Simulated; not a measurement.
Values are calculated unless marked as measured or tabulated.
Species: Re III. Configuration: [Xe] 4f14 5d5.

Level of theory: Dirac Kohn-Sham, RPBE, spin-unpolarised, spherical densities, finite nucleus; open shells fill j = l - 1/2 first; Fermi nuclear charge, rms radius 5.3698 fm (a radial shooting solver on a logarithmic mesh with Libxc functionals).

Energy parts (eV):
part                       energy
total                  -454827.22
kinetic                 514085.01
electron-nucleus      -1136449.32
Hartree                 176598.40
exchange-correlation     -9061.31

Orbitals (lengths in bohr, moments of r in powers of bohr; r(max) is where P^2 peaks; r(90%) holds 90 % of the orbital's charge):
orbital  occ.  eigenvalue (eV)   r(max)  r(90%)  small-component weight
1s1/2       2        -71550.79  0.01124  0.0329                8.02e-02
2s1/2       2        -12410.72  0.06472   0.118                1.82e-02
2p1/2       2        -11877.61  0.04802   0.104                1.83e-02
2p3/2       4        -10438.10  0.05496   0.115                1.65e-02
3s1/2       2        -2885.501   0.1822   0.290                6.01e-03
3p1/2       2        -2647.111   0.1705   0.281                5.96e-03
3p3/2       4        -2334.489   0.1847   0.302                5.43e-03
3d3/2       4        -1933.614   0.1445   0.275                5.32e-03
3d5/2       6        -1865.751   0.1485   0.281                5.17e-03
4s1/2       2        -614.8735   0.4131   0.633                1.99e-03
4p1/2       2        -515.3197   0.4125   0.647                1.90e-03
4p3/2       4        -442.4138   0.4423   0.695                1.70e-03
4d3/2       4        -278.8604   0.4382   0.739                1.50e-03
4d5/2       6        -265.3868   0.4476   0.756                1.45e-03
4f5/2       6         -59.5987   0.4145   0.948                1.05e-03
4f7/2       8         -57.0878   0.4194   0.963                1.03e-03
5s1/2       2        -101.0854   0.9394    1.49                4.54e-04
5p1/2       2         -71.0695    1.005    1.66                3.76e-04
5p3/2       4         -60.1521    1.088    1.81                3.21e-04
5d3/2       4         -21.6462    1.386    2.72                1.60e-04
5d5/2       1         -20.6715    1.427    2.81                1.50e-04

The highest occupied level is 5d5/2 at -20.672 eV. The electron density at the nucleus is 1.548e+06 e/bohr^3. For comparison, the ionisation energy in NIST's Atomic Spectra Database is 27 eV (theoretical). In exact Kohn-Sham theory the highest level is minus the ionisation energy, but local and semilocal functionals leave it too shallow, through self-interaction and a potential that decays too fast; potentials with the right tail come closer. The density falls to 0.001 e/bohr^3 at r = 3.71 bohr. Summed over all electrons, <r^2> = 42.19 bohr^2, which gives a Langevin (diamagnetic) susceptibility term of -33.4 x 10^-6 cm^3/mol.

Beside tabulated values, note that spin-unpolarised runs miss the spin-polarisation part of the exchange energy of open shells.

Run time: the run behind this needed 0.12 s (wall time) on one thread (processor not recorded).
